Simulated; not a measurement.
Values are calculated unless marked as measured or tabulated.
All-electron atom: Pr in [Xe] 4f3 6s2.

Level of theory: scalar-relativistic Kohn-Sham, r2SCAN, spin-polarised, spherical densities, finite nucleus; open shells are filled with parallel spins first (spin-orbit coupling, left out, can overturn this in heavy ions); meta-GGA in the generalised Kohn-Sham scheme; Fermi nuclear charge, rms radius 4.8919 fm (a radial shooting solver on a logarithmic mesh with Libxc functionals).

Energy parts (hartree):
part                       energy
total                  -9237.9763
kinetic                 9811.0823
electron-nucleus      -22411.2270
Hartree                 3578.5156
exchange-correlation    -216.3472

Orbitals (lengths in bohr, moments of r in powers of bohr; r(max) is where P^2 peaks; r(90%) holds 90 % of the orbital's charge):
orbital  occ.  eigenvalue (hartree)   r(max)  r(90%)
1s up       1             -1539.072  0.01541  0.0435
1s down     1             -1539.071  0.01541  0.0435
2s down     1             -248.3134  0.08721   0.159
2s up       1             -248.3127  0.08721   0.159
2p down     3             -222.0631  0.07028   0.147
2p up       3             -222.0627  0.07028   0.147
3s up       1             -53.85079   0.2488   0.399
3s down     1             -53.81796   0.2487   0.399
3p up       3             -45.48941   0.2436   0.404
3p down     3             -45.45642   0.2436   0.404
3d up       5             -33.75631   0.2008   0.387
3d down     5             -33.73023   0.2007   0.386
4s up       1             -10.85762   0.5793   0.894
4s down     1             -10.76037   0.5790   0.894
4p up       3              -8.11265   0.6046   0.959
4p down     3              -8.01276   0.6042   0.958
4d up       5              -4.17375   0.6360    1.09
4d down     5              -4.07003   0.6354    1.09
5s up       1              -1.50296    1.353    2.17
5s down     1              -1.44203    1.363    2.20
5p up       3              -0.83584    1.529    2.57
5p down     3              -0.78981    1.545    2.61
6s up       1              -0.13249    3.886    6.60
6s down     1              -0.12426    4.008    6.88
4f up       3              -0.06496   0.6913    2.08

The highest occupied level is 4f up at -1.768 eV. Summed over all electrons, <r^2> = 91.69 bohr^2, which gives a Langevin (diamagnetic) susceptibility term of -72.6 x 10^-6 cm^3/mol.

Cost: the run behind this took 1.5 s (wall time) on one thread (processor not recorded).
